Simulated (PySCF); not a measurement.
Give a PBE0-D3(BJ)/def2-SVP geometry of `c1pc(ncc1SC)C`.

```xyz
17
C6H8NPS angstrom
C      3.2380    0.7974    0.4578
S      2.6953   -0.6665   -0.4369
C      0.9375   -0.5507   -0.4231
C      0.2340    0.5103    0.1721
N     -1.0843    0.6405    0.2122
C     -1.9244   -0.2389   -0.3196
C     -3.3863    0.0755   -0.1711
P     -1.4754   -1.7128   -1.1696
C      0.2459   -1.5905   -1.0505
H      2.9388    1.7257   -0.0500
H      2.8784    0.8004    1.4971
H      4.3353    0.7408    0.4656
H      0.7904    1.3197    0.6547
H     -3.6147    1.0425   -0.6463
H     -4.0241   -0.6988   -0.6205
H     -3.6438    0.1720    0.8954
H      0.8343   -2.3969   -1.5045
```

Any rigid rotation of these coordinates is as good. Atoms count from 1 in this order. N5 (pyridine-type nitrogen) is bent (angle 123.5°). S2 (sulfide sulfur) is bent (angle 104.1°). Of the pairs four or more bonds apart, C1···H13 is among the closest relative to their van der Waals radii: 2.51 Å, 87 % of the sum of Bondi's values. The 2 C–P bonds span 1.730 Å (P8–C9, aromatic) to 1.760 Å (C6–P8, aromatic), a spread of 0.030 Å.

Bonds between heavy atoms (Å): C1–S2 1.800, S2–C3 1.762, C3–C4 1.405, C4–N5 1.325, N5–C6 1.327, C6–C7 1.503, C6–P8 1.760, P8–C9 1.730, C3–C9 1.397.

Theory: PySCF 2.14.0, PBE0-D3(BJ)/def2-SVP geometry optimisation, gas phase.

Whether it is a minimum is left open (no frequencies). The numbers are those of one conformer (C1–S2–C3–C4 1°).

Hardware: one thread, Intel Xeon 6975P-C (x86_64), shared host with 192 logical CPUs at a one-minute load of 92. Cost: 3.5 min of wall time, 0.73 GiB resident at most. That covers the optimisation of the geometry.
